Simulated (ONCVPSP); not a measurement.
**americium (Am): ONCV pseudisation with PBE, non-relativistic reference atom.**

ONCVPSP 4.0.1 input, shortened (lines: element, Z, core and valence counts, functional; n l f; lmax; l rc ep ncon nbas qcut; lloc lpopt rc5 dvloc0; l nproj debl; icmod fcfact rcfact), PBE, non-relativistic:

```
  Am 95.00   15    2        4      upf
    1    0    2.00
    2    0    2.00
    2    1    6.00
    3    0    2.00
    3    1    6.00
    3    2   10.00
    4    0    2.00
    4    1    6.00
    4    2   10.00
    4    3   14.00
    5    0    2.00
    5    1    6.00
    5    2   10.00
    6    0    2.00
    6    1    6.00
    5    3    7.00
    7    0    1.00
    3
    0    3.05    0.00    3    7    1.80
    1    2.70    0.20    5    9    3.50
    2    2.85    0.41    4    7    3.80
    3    1.30    0.00    3    8   13.00
    3    5    1.30    0.00
    0    2    2.20
    1    2    3.20
    2    2    3.40
    3    0    1.40
    1    0.35    0.00
```

All-electron outer shells of the reference configuration (PBE, non-relativistic, ld1.x):

```
shell  level (eV)  outermost node (bohr)  outermost maximum (bohr)
   5f      -14.93                   0.40                      0.91
   7s       -7.60                   1.94                      3.84
```

**Question.** Is a potential produced?

**Answer.** No. ONCVPSP 4.0.1 stopped with "optimize: ERROR ps0norm > uunorm, code will stop": the continuity conditions at rc already need more norm inside rc than the all-electron wave has, so norm conservation cannot be met. It happened in the p channel.

The ONCVPSP run behind this lasted 0.94 s of wall time on one thread (processor not recorded).
